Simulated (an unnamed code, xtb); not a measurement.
C5H4F4: 10 structures ranked

10 gas-phase structures of C5H4F4, from a drawn sample of its isomers (lower ones may exist). Each was relaxed with GFN2-xTB; where two conformers were screened, the lower at r2SCAN-D4/def2-SVP is listed:

A. `F[C@@H]1C=C1CC(F)(F)F`, a singlet
B. `FCC#CC(F)(F)CF`, a singlet
C. `FC1=CC[C@@H]1C(F)(F)F`, a singlet
D. `F/C=C1\C[C@@H]1C(F)(F)F`, a singlet
E. `C=C(F)CC(F)=C(F)F`, a singlet
F. `C=C=C(CF)C(F)(F)F`, a singlet
G. `C=C=C[C@H](F)C(F)(F)F`, a singlet
H. `C=C(/C=C/F)C(F)(F)F`, a singlet
I. `C/C(F)=C\C(F)=C(F)F`, a singlet
J. `C=C/C(F)=C/C(F)(F)F`, a singlet

Q: Which do you expect lowest at r2SCAN-D4/def2-SVP, and how would the others follow?

A: Calculated order at r2SCAN-D4/def2-SVP: J (0.0), H (5.9), C (22.6), D (64.5), G (72.2), I (74.3), F (75.4), A (99.8), E (103.2), B (181.7) kJ/mol. Less than 1 kcal/mol parts G and I; I and F; A and E, so the order within those pairs means little.

Energies above the lowest of each column, in kJ/mol; the last columns are at PBE-D3(BJ)/def2-SVP geometries and were run for some of them only (a dash: not run or not comparable):

```csv
structure,GFN2-xTB,HF/STO-3G,r2SCAN-D4/def2-SVP,PBE-D3(BJ)/def2-SVP,CCSD(T)/def2-SVP + ΔMP2/def2-TZVPP
J,22.2,67.0,0.0,0.0,0.0
H,10.4,72.0,5.9,4.4,2.2
C,0.0,0.0,22.6,14.1,22.6
D,28.4,95.2,64.5,59.5,–
G,77.7,145.8,72.2,71.0,–
I,22.7,72.1,74.3,56.5,–
F,56.4,137.8,75.4,–,–
A,94.7,149.7,99.8,–,–
E,53.9,98.8,103.2,–,–
B,92.1,153.4,181.7,–,–
```

CCSD(T)/def2-SVP + ΔMP2/def2-TZVPP puts J lowest of those it was run on, with H within 1 kcal/mol; GFN2-xTB picks C, HF/STO-3G picks C. Flexible structures stand in one conformer each, not always the lowest. J keeps a small imaginary mode. Frequencies (GFN2-xTB) were run for C, H, J alone. ΔMP2 is the change of the MP2 energy from the smaller to the larger basis.

Over these structures GFN2-xTB departs from r2SCAN-D4/def2-SVP by 26.0 kJ/mol on average once a common shift is removed. The r2SCAN-D4/def2-SVP energy: about 1.5 s on a shared host (unnamed code).

Hardware used for the timed runs behind this: 4 threads of Arm Neoverse V2. The machines were shared, and the unnamed code was a development build.
